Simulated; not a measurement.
Np34+, 59 electrons, occupied as [Kr] 4d10 4f13 (the NIST ground configuration). Method: non-relativistic Kohn-Sham, LDA (Slater exchange, Perdew-Wang correlation), spin-unpolarised, spherical densities, point nucleus; relativity is left out, which matters for an element this heavy; computed with a radial shooting solver on a logarithmic mesh with Libxc functionals.

Normalised radial functions P(r) = r R(r), r in bohr:

r	4p	5p
0.002272	0.0196	0.0117
0.002935	0.0318	0.0190
0.003821	0.0517	0.0308
0.004976	0.0830	0.0495
0.006428	0.1292	0.0771
0.00837	0.1995	0.1191
0.0109	0.2992	0.1784
0.01408	0.4266	0.2543
0.01833	0.5830	0.3470
0.02387	0.7380	0.4382
0.03083	0.8323	0.4918
0.04015	0.7828	0.4572
0.05228	0.4878	0.2738
0.06753	-0.0604	-0.0595
0.08794	-0.7492	-0.4650
0.1145	-1.1846	-0.6875
0.1479	-0.9408	-0.4655
0.1926	0.0931	0.2233
0.2508	1.3636	0.8854
0.324	1.9891	0.8130
0.4218	1.6715	-0.1661
0.5493	0.8719	-1.2695
0.7096	0.2815	-1.4983
0.9239	0.0469	-0.8815
1.203	0.0035	-0.2605
1.554	0.0001	-0.0371
2.024	0.0000	-0.0019

4p: eigenvalue -1994.0 eV, 2 radial nodes at r = 0.0659, 0.189 bohr, <r> = 0.352 bohr, 90 % of the charge inside 0.505 bohr. 5p (empty): eigenvalue -1044.2 eV, 3 radial nodes at r = 0.0649, 0.179, 0.407 bohr, <r> = 0.657 bohr, 90 % of the charge inside 0.915 bohr.

The run behind this took 0.08 s on one thread (processor not recorded).
